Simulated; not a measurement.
Basis-set extrapolation for `FC1NB[SiH2]1` (PBE0-D4/def2-TZVP geometry, frozen core). Multiplicity 1, RHF reference.

```tsv
	def2-TZVPP	def2-QZVPP
HF	-508.373326	-508.391934
MP2 correlation	-0.836437	-0.901376
CCSD(T) correlation	-0.909380	not run
```

Energies in hartree. Use E(X) = E(∞) + A·exp(−7.88·√X) for Hartree–Fock and E(X) = E(∞) + B·X^(−2.97) for correlation, with X = 3 and 4, and add CCSD(T) minus MP2 of the smaller set to the MP2 limit.

Question: What is the CCSD(T) energy at the basis-set limit?

Answer: HF limit: -508.391934 + (-0.018608) × 0.13774 = -508.39450. MP2 limit: -0.901376 + (-0.064939) × 0.74074 = -0.94948. Higher-order term: -0.909380 − (-0.836437) = -0.07294. Total: -509.41692 hartree, 352.4 kJ/mol below CCSD(T)/def2-TZVPP.

Wall-clock times of runs on this molecule (10 atoms): PBE0-D4/def2-TZVPP single point, 0.85 s; CCSD(T)/def2-TZVPP single point, 26 s. They ran on 4 threads of AMD EPYC 9R45. The hosts were shared, so the times are rough. The program was a development build.
